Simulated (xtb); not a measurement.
xtb input (GFN1-xTB):

```bash
xtb mol.xyz --gfn 1 --sp --chrg 1 --uhf 0
```
mol.xyz:
```
3

In     0.00000000     0.00000000     0.00000000
F     -0.00000000    -0.00000000    -1.85519970
F      0.00000000     0.00000000     1.85519970
```

Output:

```
           -------------------------------------------------
          |                Calculation Setup                |
           -------------------------------------------------

           -------------------------------------------------
          |                 G F N 1 - x T B                 |
           -------------------------------------------------

        Reference                      10.1021/acs.jctc.7b00118
      * Hamiltonian:
        H0-scaling (s, p, d)           1.850000    2.250000    2.000000
        zeta-weighting                 0.000000
      * Dispersion:
        s8                             2.400000
        a1                             0.630000
        a2                             5.000000
        s9                             0.000000
      * Repulsion:
        kExp                           1.500000
        rExp                           1.000000
      * Coulomb:
        alpha                          2.000000
        third order                    atomic
        anisotropic                    false
      * Halogen bond correction:
        rad-scale                      1.300000
        damping                        0.440000

          ...................................................
          :                      SETUP                      :
          :.................................................:
          :  # basis functions                  18          :
          :  # atomic orbitals                  17          :
          :  # shells                            7          :
          :  # electrons                        16          :
          :  # halogen bonds                     0          :
          :  max. iterations                   250          :
          :  Hamiltonian                  GFN1-xTB          :
          :  restarted?                      false          :
          :  GBSA solvation                  false          :
          :  PC potential                    false          :
          :  electronic temp.          300.0000000     K    :
          :  accuracy                    1.0000000          :
          :  -> integral cutoff          0.2500000E+02      :
          :  -> integral neglect         0.1000000E-07      :
          :  -> SCF convergence          0.1000000E-05 Eh   :
          :  -> wf. convergence          0.2000000E-04 e    :
          :  Broyden damping             0.4000000          :
          :  net charge                          1          :
          :  unpaired electrons                  0          :
          ...................................................

 iter      E             dE          RMSdq      gap      omega  full diag
   1    -11.2801261 -0.112801E+02  0.240E+00    3.26       0.0  T
   2    -11.2801822 -0.560498E-04  0.148E+00    3.29       1.0  T
   3    -11.2800896  0.925166E-04  0.157E-01    3.25       1.0  T
   4    -11.2801967 -0.107017E-03  0.753E-04    3.28      76.7  T
   5    -11.2801967  0.591971E-10  0.569E-04    3.28     101.5  T
   6    -11.2801967 -0.140940E-09  0.167E-06    3.28   34545.1  T
   7    -11.2801967  0.177636E-14  0.119E-07    3.28  100000.0  T

   *** convergence criteria satisfied after 7 iterations ***

         #    Occupation            Energy/Eh            Energy/eV
      -------------------------------------------------------------
         1        2.0000           -1.0908527             -29.6836
         2        2.0000           -1.0855657             -29.5397
         3        2.0000           -0.8835799             -24.0434
         4        2.0000           -0.7843440             -21.3431
         5        2.0000           -0.7843440             -21.3431
         6        2.0000           -0.7814948             -21.2656
         7        2.0000           -0.7767536             -21.1365
         8        2.0000           -0.7767536             -21.1365 (HOMO)
         9                         -0.6561524             -17.8548 (LUMO)
        10                         -0.4068811             -11.0718
        11                         -0.4068811             -11.0718
        12                         -0.3988080             -10.8521
        13                         -0.3988080             -10.8521
       ...                                ...                  ...
        17                          0.0999849               2.7207
      -------------------------------------------------------------
                  HL-Gap            0.1206012 Eh            3.2817 eV
             Fermi-level           -0.7164530 Eh          -19.4957 eV

 SCC (total)                   0 d,  0 h,  0 min,  0.002 sec
 SCC setup                      ...        0 min,  0.000 sec (  4.335%)
 Dispersion                     ...        0 min,  0.000 sec (  2.257%)
 classical contributions        ...        0 min,  0.000 sec (  0.779%)
 integral evaluation            ...        0 min,  0.001 sec ( 25.678%)
 iterations                     ...        0 min,  0.001 sec ( 35.864%)
 molecular gradient             ...        0 min,  0.001 sec ( 25.404%)
 printout                       ...        0 min,  0.000 sec (  5.258%)

         :::::::::::::::::::::::::::::::::::::::::::::::::::::
         ::                     SUMMARY                     ::
         :::::::::::::::::::::::::::::::::::::::::::::::::::::
         :: total energy             -11.269752406087 Eh    ::
         :: gradient norm              0.007295714370 Eh/a0 ::
         :: HOMO-LUMO gap              3.281725483693 eV    ::
         ::.................................................::
         :: SCC energy               -11.280196664439 Eh    ::
         :: -> electrostatic           0.120236667746 Eh    ::
         :: repulsion energy           0.010786208515 Eh    ::
         :: dispersion energy         -0.000341950162 Eh    ::
         :: halogen bond corr.         0.000000000000 Eh    ::
         :: add. restraining           0.000000000000 Eh    ::
         :: total charge               1.000000000000 e     ::
         :::::::::::::::::::::::::::::::::::::::::::::::::::::

           -------------------------------------------------
          |                Property Printout                |
           -------------------------------------------------

    * Orbital Energies and Occupations

         #    Occupation            Energy/Eh            Energy/eV
      -------------------------------------------------------------
         1        2.0000           -1.0908527             -29.6836
         2        2.0000           -1.0855657             -29.5397
         3        2.0000           -0.8835799             -24.0434
         4        2.0000           -0.7843440             -21.3431
         5        2.0000           -0.7843440             -21.3431
         6        2.0000           -0.7814948             -21.2656
         7        2.0000           -0.7767536             -21.1365
         8        2.0000           -0.7767536             -21.1365 (HOMO)
         9                         -0.6561524             -17.8548 (LUMO)
        10                         -0.4068811             -11.0718
        11                         -0.4068811             -11.0718
        12                         -0.3988080             -10.8521
        13                         -0.3988080             -10.8521
        14                         -0.3805349             -10.3549
        15                         -0.3616589              -9.8412
        16                         -0.3616589              -9.8412
        17                          0.0999849               2.7207
      -------------------------------------------------------------
                  HL-Gap            0.1206012 Eh            3.2817 eV
             Fermi-level           -0.7164530 Eh          -19.4957 eV
Note: The following floating-point exceptions are signalling: IEEE_DENORMAL
normal termination of xtb

  Mulliken/CM5 charges         n(s)   n(p)   n(d)
     1In    1.16718  1.24776   1.316  0.469  0.047
     2F    -0.08359 -0.12388   1.834  5.249  0.000
     3F    -0.08359 -0.12388   1.834  5.249  0.000

Wiberg/Mayer (AO) data.
largest (>0.10) Wiberg bond orders for each atom

 ---------------------------------------------------------------------------
     #   Z sym  total        # sym  WBO       # sym  WBO       # sym  WBO
 ---------------------------------------------------------------------------
     1  49 In   1.824 --     3 F    0.912     2 F    0.912
     2   9 F    1.289 --     1 In   0.912     3 F    0.378
     3   9 F    1.289 --     1 In   0.912     2 F    0.378
 ---------------------------------------------------------------------------

Topologies differ in total number of bonds
Writing topology from bond orders to xtbtopo.mol

 dipole moment from electron density (au)
     X       Y       Z
  -0.0000  -0.0000   0.0000  total (Debye):    0.000

           -------------------------------------------------
          | TOTAL ENERGY              -11.269752406087 Eh   |
          | GRADIENT NORM               0.007295714370 Eh/α |
          | HOMO-LUMO GAP               3.281725483693 eV   |
           -------------------------------------------------

------------------------------------------------------------------------
------------------------------------------------------------------------
 total:
 SCF:
```
